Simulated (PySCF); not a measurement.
H4Al2F4N2, singlet, at a GFN2-xTB geometry (such geometries of metal compounds can be far from the true shape); CAMB3LYP/STO-3G run with PySCF.

PySCF was given this input:
```python
from pyscf import gto, scf, dft

mol = gto.M(
    atom='''
Al    1.339603   -0.037544   -0.022902
Al   -1.339603    0.037544    0.022902
N     0.038978    1.403019   -0.020033
H     0.041657    2.001721   -0.844829
H     0.070192    2.024234    0.787344
F     2.126853   -0.038813    1.419935
F     2.075949   -0.078974   -1.491787
N    -0.038978   -1.403019    0.020033
H    -0.070192   -2.024234   -0.787344
H    -0.041657   -2.001721    0.844829
F    -2.075949    0.078974    1.491787
F    -2.126853    0.038813   -1.419935
''',
    basis='sto-3g',
    charge=0,
    spin=0,
    verbose=4,
)

mf = dft.RKS(mol)
mf.xc = 'camb3lyp'
mf.kernel()
```

### Question
Predict the main parts of the log of this PySCF run.

### Answer

```
PySCF version 2.14.0

[INPUT] verbose = 4
[INPUT] num. atoms = 12
[INPUT] num. electrons = 80
[INPUT] charge = 0
[INPUT] spin (= nelec alpha-beta = 2S) = 0
[INPUT] symmetry False subgroup None
[INPUT] Mole.unit = angstrom
[INPUT] Symbol           X                Y                Z      unit          X                Y                Z       unit  Magmom
[INPUT]  1 Al     1.339603000000  -0.037544000000  -0.022902000000 AA    2.531482785646  -0.070947877621  -0.043278507705 Bohr   0.0
[INPUT]  2 Al    -1.339603000000   0.037544000000   0.022902000000 AA   -2.531482785646   0.070947877621   0.043278507705 Bohr   0.0
[INPUT]  3 N      0.038978000000   1.403019000000  -0.020033000000 AA    0.073657744883   2.651321657561  -0.037856883453 Bohr   0.0
[INPUT]  4 H      0.041657000000   2.001721000000  -0.844829000000 AA    0.078720321171   3.782704467790  -1.596495432090 Bohr   0.0
[INPUT]  5 H      0.070192000000   2.024234000000   0.787344000000 AA    0.132643656135   3.825247872033   1.487864525820 Bohr   0.0
[INPUT]  6 F      2.126853000000  -0.038813000000   1.419935000000 AA    4.019169677210  -0.073345940073   2.683288264684 Bohr   0.0
[INPUT]  7 F      2.075949000000  -0.078974000000  -1.491787000000 AA    3.922975058565  -0.149239230961  -2.819068866187 Bohr   0.0
[INPUT]  8 N     -0.038978000000  -1.403019000000   0.020033000000 AA   -0.073657744883  -2.651321657561   0.037856883453 Bohr   0.0
[INPUT]  9 H     -0.070192000000  -2.024234000000  -0.787344000000 AA   -0.132643656135  -3.825247872033  -1.487864525820 Bohr   0.0
[INPUT] 10 H     -0.041657000000  -2.001721000000   0.844829000000 AA   -0.078720321171  -3.782704467790   1.596495432090 Bohr   0.0
[INPUT] 11 F     -2.075949000000   0.078974000000   1.491787000000 AA   -3.922975058565   0.149239230961   2.819068866187 Bohr   0.0
[INPUT] 12 F     -2.126853000000   0.038813000000  -1.419935000000 AA   -4.019169677210   0.073345940073  -2.683288264684 Bohr   0.0

nuclear repulsion = 581.328269591334
number of shells = 32
number of NR pGTOs = 156
number of NR cGTOs = 52
basis = sto-3g
ecp = {}

******** <class 'pyscf.dft.rks.RKS'> ********
method = RKS
initial guess = minao
damping factor = 0
level_shift factor = 0
DIIS = <class 'pyscf.scf.diis.CDIIS'>
diis_start_cycle = 1
diis_space = 8
diis_damp = 0
SCF conv_tol = 1e-09
SCF conv_tol_grad = None
SCF max_cycles = 50
direct_scf = True
direct_scf_tol = 1e-13
XC library pyscf.dft.libxc version 7.1.2
    S. Lehtola, C. Steigemann, M. J. T. Oliveira, and M. A. L. Marques,  SoftwareX 7, 1–5 (2018)
XC functionals = camb3lyp
    T. Yanai, D. P. Tew, and N. C. Handy,  Chem. Phys. Lett. 393, 51 (2004)
radial grids:
    Treutler-Ahlrichs [JCP 102, 346 (1995); DOI:10.1063/1.469408] (M4) radial grids

becke partition: Becke, JCP 88, 2547 (1988); DOI:10.1063/1.454033
pruning grids: <function nwchem_prune>
grids dens level: 3
symmetrized grids: False
atomic radii adjust function: <function treutler_atomic_radii_adjust>
small_rho_cutoff = 0
Set gradient conv threshold to 3.16228e-05
Initial guess from minao.
tot grids = 162448
init E= -983.301986949626
  HOMO = -0.49358939883792  LUMO = -0.0524897597524855  gap/eV = 12.00293
cycle= 1 E= -982.855759639469  delta_E= 0.446  |g|= 0.811  |ddm|=  4.2
  HOMO = -0.0542523949375428  LUMO = 0.312763595448604  gap/eV = 9.98701
cycle= 2 E= -983.049203944418  delta_E= -0.193  |g|= 0.563  |ddm|= 2.29
  HOMO = -0.17820765545881  LUMO = 0.324905029753126  gap/eV = 13.69039
cycle= 3 E= -983.152977601905  delta_E= -0.104  |g|= 0.0595  |ddm|= 0.864
  HOMO = -0.181587872484495  LUMO = 0.313825213910533  gap/eV = 13.48088
cycle= 4 E= -983.15398648877  delta_E= -0.00101  |g|= 0.0221  |ddm|= 0.109
  HOMO = -0.186456741165698  LUMO = 0.315520606339045  gap/eV = 13.65950
cycle= 5 E= -983.154143055368  delta_E= -0.000157  |g|= 0.00157  |ddm|= 0.0324
  HOMO = -0.18587248650971  LUMO = 0.315756323331592  gap/eV = 13.65002
cycle= 6 E= -983.154144473493  delta_E= -1.42e-06  |g|= 0.000169  |ddm|= 0.00391
  HOMO = -0.185850476858586  LUMO = 0.315756758210812  gap/eV = 13.64943
cycle= 7 E= -983.154144498563  delta_E= -2.51e-08  |g|= 2.44e-05  |ddm|= 0.000576
  HOMO = -0.18585121012245  LUMO = 0.315756370468648  gap/eV = 13.64944
cycle= 8 E= -983.154144499059  delta_E= -4.96e-10  |g|= 2.57e-06  |ddm|= 8.83e-05
  HOMO = -0.185852122700437  LUMO = 0.315756823352883  gap/eV = 13.64947
Extra cycle  E= -983.154144499063  delta_E= -4.09e-12  |g|= 1.37e-06  |ddm|= 6.21e-06
converged SCF energy = -983.154144499063
```
